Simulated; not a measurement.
Reaction (formal exchange of groups at the Si–S bond): `C[SiH2][S][GaH2]` + `CB(F)F` → `C[SiH2]CB(F)F` + `[SH][GaH2]`

Isolated molecules relaxed with PBE0-D4/def2-TZVP; ΔE leaves out vibrations. CCSD(T)/CBS is the MP2 limit (def2-TZVPP, def2-QZVPP) plus CCSD(T) − MP2 in def2-TZVPP, frozen cores. DFT in def2-TZVPP. B3LYP here is the variant with VWN-RPA as its local correlation; programs differ in this. For Ga outer-core shells are correlated without core-valence functions, which leaves a few kJ/mol of doubt a bond. Scalar relativity is left out up to krypton. One conformer a species, not always the lowest.

```json
{"level": "PBE-D4", "ΔE (kJ/mol)": "58.3", "difference from CCSD(T)/CBS": "-1.3"}
{"level": "r2SCAN-D4", "ΔE (kJ/mol)": "57.7", "difference from CCSD(T)/CBS": "-1.9"}
{"level": "B3LYP-D4", "ΔE (kJ/mol)": "58.6", "difference from CCSD(T)/CBS": "-1.0"}
{"level": "ωB97X-V", "ΔE (kJ/mol)": "55.6", "difference from CCSD(T)/CBS": "-4.0"}
{"level": "B2PLYP", "ΔE (kJ/mol)": "57.0", "difference from CCSD(T)/CBS": "-2.6"}
{"level": "r2SCAN", "ΔE (kJ/mol)": "57.4", "difference from CCSD(T)/CBS": "-2.2"}
{"level": "PBE0", "ΔE (kJ/mol)": "57.3", "difference from CCSD(T)/CBS": "-2.3"}
{"level": "B3LYP", "ΔE (kJ/mol)": "54.4", "difference from CCSD(T)/CBS": "-5.2"}
{"level": "HF/def2-TZVPP", "ΔE (kJ/mol)": "58.0", "difference from CCSD(T)/CBS": "-1.6"}
{"level": "MP2/def2-TZVPP", "ΔE (kJ/mol)": "60.5", "difference from CCSD(T)/CBS": "0.9"}
{"level": "SCS-MP2/def2-TZVPP", "ΔE (kJ/mol)": "58.3", "difference from CCSD(T)/CBS": "-1.3"}
{"level": "CCSD/def2-TZVPP", "ΔE (kJ/mol)": "54.5", "difference from CCSD(T)/CBS": "-5.1"}
{"level": "HF/def2-QZVPP", "ΔE (kJ/mol)": "57.7", "difference from CCSD(T)/CBS": "-1.9"}
{"level": "MP2/def2-QZVPP", "ΔE (kJ/mol)": "62.8", "difference from CCSD(T)/CBS": "3.2"}
{"level": "MP2/CBS(def2)", "ΔE (kJ/mol)": "64.6", "difference from CCSD(T)/CBS": "5.0"}
{"level": "CCSD/CBS(def2)", "ΔE (kJ/mol)": "58.6", "difference from CCSD(T)/CBS": "-1.0"}
{"level": "CCSD(T)/CBS", "ΔE (kJ/mol)": "59.6", "difference from CCSD(T)/CBS": "0"}
```

Largest T1 diagnostic among the species: 0.013.

The D4 term adds +4.2 kJ/mol with B3LYP and +2.1 kJ/mol with PBE0; it sums over pairs of atoms, weighted by their polarisabilities, and B3LYP, whose exchange is more repulsive, gets the larger term.

CCSD(T)/CBS has its own doubt, a few kJ/mol and more with outer-core shells, so smaller differences from it don't rank the levels.

Wall-clock times of runs on species here (5 to 13 atoms): PBE0-D4/def2-TZVPP single point (4 runs), 1.1 to 6.5 s each on 2 to 4 threads, plus one NVIDIA H100 GPU for one of the runs; r2SCAN-D4/def2-TZVPP single point (4 runs), 2 to 8 s each on 2 to 4 threads, plus one NVIDIA H100 GPU for one of the runs; MP2/def2-QZVPP single point (4 runs), 3.2 to 11 s each on 2 to 4 threads, plus one NVIDIA H100 GPU for 2 of the runs; PBE0-D4/def2-TZVP vibrational analysis (3 runs), 30 to 46 s each on 2 to 4 threads, plus one NVIDIA H100 GPU for one of the runs. They ran on AMD EPYC 7R13 or Arm Neoverse V1 (where recorded). Some hosts and some GPUs were shared, so the times are rough. The program was a development build.
